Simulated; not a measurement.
A set of 12 reactions (group exchange), with CCSD(T)/CBS values in kJ/mol:

```csv
reaction,ΔE
`[F][Sb]([F])[Cl]` + SiH₄ → `[F][Sb]([F])[SiH3]` + HCl,88.2
`C=C=C(F)BC` + `O/C=C\F` → `CB/C(F)=C\O` + `C=C=CF`,19.0
`OC[SiH2]CCl` + `C[CH](C)[SbH2]` → `OC[SiH2][SbH2]` + `CC(C)CCl`,-47.8
`CC#[C][GeH2][OH]` + `CNNC` → `C[NH][GeH2][OH]` + `CC#CNC`,-84.6
`O[SiH2]C(F)Br` + `O=CO[SiH2]F` → `O=CO[SiH2][SiH2]O` + `FC(F)Br`,186.6
`CC#[C][GeH2][OH]` + SiH₄ → `[OH][GeH2][C]#C[SiH3]` + CH₄,-59.1
`C=C[SiH2][S][AlH2]` + `C=N` → `C=C[SiH2]C=N` + `[AlH2][SH]`,79.9
`N[Si](F)(F)Cl` + `OCF` → `N[Si](O)(F)F` + `FCCl`,-9.1
`FC(F)(F)O[SiH3]` + `[SiH3][SiH2][SiH2][SiH2][GeH3]` → `[SiH3][SiH2][SiH2][SiH2][GeH2][SiH3]` + `OC(F)(F)F`,57.6
`C=C=C(F)BC` + `[GaH2][SnH3]` → `C[BH][SnH2][GaH2]` + `C=C=CF`,42.1
`[SiH3][O][Ga]([Br])[Br]` + CH₄ → `[CH3][Ga]([Br])[Br]` + `O[SiH3]`,67.2
`[CH3][Sb]([CH3])[OH]` + `FC1OCO1` → `CC1(F)OCO1` + `[CH3][SbH][OH]`,5.4
```

Program: an electronic-structure code. Geometries: PBE0-D4/def2-TZVP. ΔE: electronic, gas phase. CCSD(T)/CBS is the MP2 limit (def2-TZVPP, def2-QZVPP) plus CCSD(T) − MP2 in def2-TZVPP, frozen cores. This one scheme is used for every species. Double bonds are as drawn, so ΔE can hold a change between cis and trans. DFT in def2-TZVPP. B3LYP here is the variant with VWN-RPA as its local correlation; programs differ in this. def2 core potentials past Kr. For Br, Ga, Ge, Sb, Sn outer-core shells are correlated without core-valence functions, which leaves a few kJ/mol of doubt a bond. Scalar relativity is left out up to krypton. Each species was taken in one conformer, which may not be the lowest.

Q: Give the mean, mean absolute and largest difference (level minus CCSD(T)/CBS, kJ/mol) for: PBE-D4, PBE0-D4, ωB97X-V, B2PLYP, r2SCAN, B3LYP, HF/def2-TZVPP, MP2/def2-TZVPP, SCS-MP2/def2-TZVPP, CCSD/def2-TZVPP, HF/def2-QZVPP, SCS-MP2/def2-QZVPP, HF/CBS(def2), CCSD/CBS(def2). (Estimate.)

A: The calculation gave: 
| level | mean | mean absolute | largest |
| --- | --- | --- | --- |
| PBE-D4 | -5.9 | 9.9 | -42.0 |
| PBE0-D4 | -4.6 | 8.9 | -32.0 |
| ωB97X-V | -0.2 | 5.6 | -18.3 |
| B2PLYP | 1.0 | 4.5 | 10.0 |
| r2SCAN | -1.5 | 5.7 | -21.8 |
| B3LYP | -0.8 | 6.5 | -13.0 |
| HF/def2-TZVPP | 4.7 | 9.9 | 32.2 |
| MP2/def2-TZVPP | 2.7 | 3.3 | 7.7 |
| SCS-MP2/def2-TZVPP | 3.5 | 3.9 | 11.1 |
| CCSD/def2-TZVPP | 0.5 | 3.4 | 6.7 |
| HF/def2-QZVPP | 5.6 | 10.8 | 35.0 |
| SCS-MP2/def2-QZVPP | 3.7 | 4.5 | 12.6 |
| HF/CBS(def2) | 5.7 | 10.9 | 35.4 |
| CCSD/CBS(def2) | 0.3 | 1.4 | 4.2 |

The largest T1 diagnostic in the set is 0.015, for `O=CO[SiH2][SiH2]O` (customary mark 0.02).

CCSD(T)/CBS is a level of theory with its own doubt, and the functionals carry their triple-zeta basis error, so these figures describe this set and don't rank the functionals.

Wall times of runs on species here (2 to 20 atoms): PBE-D4/def2-TZVPP single point (43 runs), 0.25 to 12 s each on 2 to 4 threads, plus one NVIDIA H100 GPU for 4 of the runs; wB97X-V/def2-TZVPP single point (43 runs), 0.6 to 51 s each on 2 to 4 threads, plus one NVIDIA H100 GPU for 4 of the runs; PBE0-D4/def2-TZVP relaxation (42 runs), 0.65 s to 1.7 min each on 2 to 4 threads, plus one NVIDIA H100 GPU for 5 of the runs; PBE0-D4/def2-TZVP vibrational analysis (27 runs), 1.5 s to 5 min each on 2 to 4 threads, plus one NVIDIA H100 GPU for 2 of the runs. They ran on various AMD EPYC, Arm Neoverse and Intel Xeon processors (where recorded). Some hosts and some GPUs were shared, and the program was a development build.
